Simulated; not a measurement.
Problem. The neptunium ion Np41+, configuration [Kr] 4d9.5 4f6.5 (fractional occupations, a model configuration). Method: Dirac Kohn-Sham, PBE, spin-unpolarised, spherical densities, point nucleus; open shells fill j = l - 1/2 first; computed with a radial shooting solver on a logarithmic mesh with Libxc functionals.

Spin-orbit splittings of the eigenvalues, e(l+1/2) - e(l-1/2), with zeta = 2 splitting/(2l+1) and mean radii in bohr:

shell  occ.  splitting (eV)  zeta (eV)  <r> j=l-1/2  <r> j=l+1/2
2p        6            4045       2696      0.04492      0.05529
3p        6           943.4      628.9       0.1354       0.1536
3d       10           190.6      76.24       0.1324       0.1377
4p        6           275.1      183.4       0.2995       0.3304
4d      9.5               ?          ?       0.3209       0.3295
4f      6.5           15.60      4.457       0.3041       0.3079
5p        0           103.8      69.22       0.5544       0.5961

Estimate the 4d splitting.

Solution. 53.45 eV (zeta = 21.38 eV).

Run time: the calculation behind this took 0.15 s on one thread (processor not recorded).
